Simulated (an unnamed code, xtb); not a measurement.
PBE against B3LYP (VWN5) for Si(Me)2(OMe)2, multiplicity 1. Each level is taken at its own relaxed geometries (xtb for GFN2-xTB; the unnamed code for the rest; where no basis is named, def2-SVP; DFT functionals carry a dispersion term only where D3 is named).

The structure compared is the lowest at B3LYP (VWN5) among those that both levels reach and that pass the checks made (modes over 15 cm⁻¹, clear bonding, no singlet with degenerate open orbitals and, where defined, T1 under 0.022 for singlets or 0.03 for open shells and <S²> within 0.1 of the pure value). Its geometry at B3LYP (VWN5):

```xyz
19

C     -1.7566    -1.3295    -1.0894
O     -0.3987    -0.9638    -1.0180
Si     0.2237     0.3576    -0.1995
C     -0.6270     1.9477    -0.6998
C      2.0570     0.3376    -0.5751
O     -0.0762     0.2053     1.4407
C      0.4184    -0.8092     2.2825
H     -1.8357    -2.3159    -1.5755
H     -2.3487    -0.6107    -1.6878
H     -2.2238    -1.4033    -0.0893
H     -1.6937     1.9331    -0.4229
H     -0.5565     2.1108    -1.7879
H     -0.1663     2.8122    -0.1942
H      2.5085    -0.6310    -0.3056
H      2.5852     1.1297    -0.0191
H      2.2361     0.4976    -1.6509
H     -0.0609    -0.7180     3.2713
H      0.2026    -1.8210     1.8906
H      1.5125    -0.7292     2.4300
```
Charge 0, spin multiplicity 1.

```csv
quantity,GFN2-xTB,PBE,B3LYP (VWN5),PBE − B3LYP (VWN5)
"CO[Si](C)(C)OC (C1) above CO[Si](C)(C)OC (C2) [another conformation, C–O–Si–O torsions 52/175° against 63°] (kcal/mol)",-0.8,1.7,1.6,+0.1
mean C–H bond (Å),1.088,1.111,1.104,+0.007
mean C–Si bond (Å),1.896,1.875,1.871,+0.004
mean O–C bond (Å),1.401,1.413,1.408,+0.005
mean O–Si bond (Å),1.639,1.688,1.674,+0.014
highest mode (cm⁻¹),3066,3081,3121,-40
harmonic zero-point energy (kcal/mol),98.09,96.58,99.09,-2.51
```

Energy differences are electronic, without zero-point terms. The ab initio and DFT runs are restricted. Only some starts were tried; other isomers or loose complexes may lie lower. Modes are matched by rank, not by symmetry. 

B3LYP (VWN5) is itself an approximate functional, so these are differences between two approximations. Differences are taken before rounding.
Bonds are judged by distance (1.2 times the sum of covalent radii, 1.32 for bridging hydrogen, 1.5 where pieces are held stiffly; atoms across a flat four-ring of two O, N, S or halogen bridges, and doubly bridged s-block atoms, are not joined).
